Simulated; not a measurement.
The tin ion Sn3+, 47 electrons, occupied as [Kr] 4d10 5s(up 0.875, down 0.125) (fractional occupations, a model configuration).

All-electron calculation, scalar-relativistic Kohn-Sham, PBE, spin-polarised, spherical densities, finite nucleus; Fermi nuclear charge, rms radius 4.6519 fm. Program: a radial shooting solver on a logarithmic mesh with Libxc functionals.

Energy parts (eV):
part                       energy
total                 -168034.209
kinetic                175433.583
electron-nucleus      -404946.696
Hartree                 65941.730
exchange-correlation    -4462.826

Orbitals (lengths in bohr, moments of r in powers of bohr; <r^-3> diverges for s and p1/2; r(90%) holds 90 % of the orbital's charge):
orbital   occ.  eigenvalue (eV)  r(90%)  <r^-3>   <1/r>
1s up        1        -29042.40  0.0522       -   53.08
1s down      1        -29042.37  0.0522       -   53.08
2s up        1        -4409.578   0.194       -   12.11
2s down      1        -4409.564   0.194       -   12.11
2p up        3        -3961.671   0.178    4696   11.65
2p down      3        -3961.654   0.178    4696   11.65
3s up        1        -874.8527   0.499       -   4.302
3s down      1        -874.8223   0.499       -   4.302
3p up        3        -728.4581   0.507   869.5   4.095
3p down      3        -728.4272   0.507   869.6   4.095
3d up        5        -503.0599   0.496   119.6   3.865
3d down      5        -503.0333   0.496   119.6   3.865
4s up        1        -163.4578    1.18       -   1.695
4s down      1        -163.3871    1.18       -   1.695
4p up        3        -119.2252    1.30   156.6   1.539
4p down      3        -119.1291    1.30   156.8   1.540
4d up        5         -55.1698    1.68   14.79   1.228
4d down      5         -54.9364    1.66   14.91   1.233
5s up    0.875         -36.3644    3.05       -  0.6099
5s down  0.125         -35.5298    3.05       -  0.6101

The highest occupied level is 5s down at -35.530 eV. Spin moment in Bohr magnetons: 0.75. The density falls to 0.001 e/bohr^3 at r = 3.32 bohr.

Run time: the calculation behind this took 0.22 s on one thread (processor not recorded).
